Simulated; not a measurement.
Reaction (redistribution): `F[SiH](Cl)[O][GeH3]` + `NCS[SiH3]` → `NC[S][GeH3]` + `F[SiH](Cl)O[SiH3]`

Isolated molecules relaxed with PBE0-D4/def2-TZVP; ΔE leaves out vibrations. CCSD(T)/CBS is the MP2 limit (def2-TZVPP, def2-QZVPP) plus CCSD(T) − MP2 in def2-TZVPP, frozen cores. DFT in def2-TZVPP. HSE06 is defined as in plane-wave codes. For Ge outer-core shells are correlated without core-valence functions, which leaves a few kJ/mol of doubt a bond. Scalar relativity is left out up to krypton. Each species was taken in one conformer, which may not be the lowest.

```json
{"level": "HSE06-D4", "ΔE (eV)": "-0.61"}
{"level": "CAM-B3LYP-D4", "ΔE (eV)": "-0.66"}
{"level": "CCSD(T)/def2-TZVPP", "ΔE (eV)": "-0.64"}
{"level": "HF/CBS(def2)", "ΔE (eV)": "-0.68"}
```

(1) What does CCSD(T)/CBS give? (An estimate is asked.)

Largest T1 diagnostic among the species: 0.011.

## Answers

(1) The calculation gave: -0.65 eV. The listed levels differ from it by 0.04, -0.01, 0.01, -0.03 eV.

From PBE to PBE0 (25 % exact exchange), in def2-TZVPP and without D4, ΔE moves by −0.04 eV. At CCSD(T), def2-SVP lies +0.05 eV from the extrapolated value and def2-TZVPP +0.01 eV.

CCSD(T)/CBS has its own doubt, a few kJ/mol and more with outer-core shells, so smaller differences from it don't rank the levels.

Wall-clock times of runs on species here (9 to 11 atoms): PBE0-D4/def2-TZVPP single point (4 runs), 2 to 3.5 s each; PBE0-D4/def2-TZVP vibrational analysis (4 runs), 96 s to 2.3 min each. They ran on 4 threads of various Arm Neoverse and Intel Xeon processors. The hosts were shared with other jobs. The program was a development build.
